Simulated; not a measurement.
Consider the ligand exchange at the Si–C bond: `C=C[SiH](F)F` + `N[SiH](Cl)Cl` → `F[SiH](F)N[SiH](Cl)Cl` + `C=C`.

Calculated with an electronic-structure code (gas phase, PBE0-D4/def2-TZVP geometries, no zero-point term in ΔE). CBS: MP2 limit from def2 TZ/QZ plus the TZ coupled-cluster correction, frozen cores. This one scheme is used for every species. Functionals use def2-TZVPP. B3LYP here is the variant with VWN-RPA as its local correlation; programs differ in this. Each species was taken in one conformer, which may not be the lowest.

(1) Is it downhill or uphill in electronic energy at CCSD(T)/CBS, and by how much? (Best estimate.)

(2) What do these levels give: PBE0-D4, B2PLYP, B3LYP, CCSD/def2-TZVPP, MP2/def2-QZVPP, HF/CBS(def2)? (Best estimate.)

Largest T1 diagnostic among the species: 0.012.

## Answers

(1) Computed: Downhill: ΔE = -0.74 eV.

(2) The program gave: PBE0-D4 -0.68, B2PLYP -0.70, B3LYP -0.66, CCSD/def2-TZVPP -0.74, MP2/def2-QZVPP -0.75, HF/CBS(def2) -0.76 eV.

The D4 term adds −0.07 eV with B3LYP and −0.04 eV with PBE0; it sums over pairs of atoms, weighted by their polarisabilities, and B3LYP, whose exchange is more repulsive, gets the larger term. From PBE to PBE0 (25 % exact exchange), in def2-TZVPP and without D4, ΔE moves by −0.04 eV.

Wall-clock times of runs on species here (6 to 10 atoms): PBE0-D4/def2-TZVPP single point (4 runs), 0.5 to 4.4 s each on 2 threads, plus one NVIDIA H100 GPU for one of the runs; PBE0-D4/def2-TZVP vibrational analysis (3 runs), 12 s to 3.5 min each on 2 threads. The processor was AMD EPYC 7R13 (where recorded). Some hosts and some GPUs were shared with other jobs. The program was a development build.
